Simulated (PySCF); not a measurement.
NICS in isomers of C7H6.

NICS = −σ at a ghost point: NICS(0) at the centroid of the ring atoms, NICS(1) 1 Å to either side along the normal of their mean plane, zz for the tensor component along that normal. Level: GIAO PBE0/pcSseg-1 (PySCF, non-relativistic, gas phase) on the GFN2-xTB geometries, one conformer each. Atom numbers follow the mapped SMILES.

Task: Order these rings by mean NICS(1)zz, lowest (most negative) first (ppm).
A. ring C4–C5–C6 in `[CH:1]#[C:2]/[CH:3]=[C:4]1[CH:5]=[C:6]/1[CH3:7]`
B. ring C1–C2–C3–C4–C5–C6 in `[cH:1]1[cH:2][cH:3][c:4]2[c:5]([cH:6]1)[CH2:7]2`
C. ring C5–C6–C7 in `[CH:1]#[C:2]/[CH:3]=[CH:4]/[C:5]1=[CH:6][CH2:7]1`

Result: B (-27.7), C (-15.8), A (-13.8).

```tsv
SMILES	ring	NICS(0)	NICS(1)	NICS(1)zz	HOMA	rms pucker (Å)	ring atoms with four or more neighbours
c1ccc2c(c1)C2	6-membered carbocycle; formal bonds all aromatic	-8.3	-11.6	-27.7	0.86	0.00	0
C#C/C=C/C1=CC1	3-membered carbocycle; formal bonds 1 double, 2 single	-29.3	-7.2	-15.8	–	0.00	1
C#C/C=C1C=C/1C	3-membered carbocycle; formal bonds 1 double, 2 single	-24.2	-9.1	-13.8	0.10	0.00	0
```

NICS(0) gives another order. The isotropic NICS(1) gives another order. HOMA uses Krygowski's 1993 parameters; it is left out where a ring has a four-coordinate atom, a triple bond, no multiple bond or a kind of bond without parameters. NICS(1) and NICS(1)zz are means over the two faces.

Cost: 3 timed runs behind this (PBE0/pcSseg-1 NMR shielding; inputs of 13 atoms) took 13 to 59 s of wall time each, on one thread (processor not recorded).
